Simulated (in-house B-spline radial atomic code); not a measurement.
Settings and results of a run for Ac LXIII (Ac62+). Computed with a B-spline radial code for spherical atoms: Dirac-Kohn-Sham AM05, spherical fractional occupations, Fermi nucleus of rms radius 5.66974 fm.

Command:
```bash
python run_scf.py task.json out
```
Settings (nuclear radius in fm, mass in u):
```
Z                89
configuration    [Ar] 3d9
hamiltonian      dirac
method           am05
spin_polarised   False
nucleus          fermi
rms_radius       5.66974
atomic_mass      227.02775
speed_of_light   137.035999084
```

Output (hartree, bohr):
```
 radial grid: 53 intervals, B-splines of order 8, outer radius 1.1005 bohr

 iter        energy (Eh)    residual
    1      -22211.746174    9.62e+00
    2      -22302.930836    1.35e+00
    3      -22304.666920    5.72e-01
    4      -22304.983527    2.43e-01
    5      -22305.051739    3.66e-02
    6      -22305.053356    8.15e-05
    7      -22305.053356    4.77e-07

 total energy                    -22305.05336
 kinetic                           27355.4935
 electron-nucleus                 -52702.3036
 Hartree                            3327.6193
 exchange-correlation               -285.8625

 first-order corrections (not in the total)
   Gaunt                            34.0657
   retardation                      -3.4333
   frequency dependence             -0.8120
   self-energy                      29.0595
   Uehling                          -6.9171
   Wichmann-Kroll                    0.3540
   recoil                            0.0336

 orbital      occ     eigenvalue          <r>       <r^2>       <1/r>       r_max    small
 1s1/2      2.000     -4068.4179    0.0143402 0.000287603     115.529    0.008622  1.18e-01
 2s1/2      2.000      -867.2926    0.0593075  0.00423372     29.1065     0.05099  2.77e-02
 2p1/2      2.000      -842.3470    0.0481795  0.00293079     29.0708     0.03665  2.79e-02
 2p3/2      4.000      -722.2179    0.0579096   0.0040827     22.0012     0.04517  2.39e-02
 3s1/2      2.000      -314.8430     0.150914   0.0261622     10.9207      0.1419  9.95e-03
 3p1/2      2.000      -303.9262     0.141536   0.0234135     10.8339      0.1313  9.89e-03
 3p3/2      4.000      -274.8025     0.157591   0.0287902     8.96708      0.1475  8.81e-03
 3d3/2      3.600      -257.9578     0.135471   0.0213762     8.84226      0.1131  8.63e-03
 3d5/2      5.400      -251.7868     0.140266    0.022787      8.4525      0.1174  8.35e-03
```

Time taken, with all properties: 0.47 s on 1 thread of Intel(R) Xeon(R) Platinum 8488C, with other jobs on the host.

For the Dirac Hamiltonian the kinetic term is c α·p + (β - 1)c².
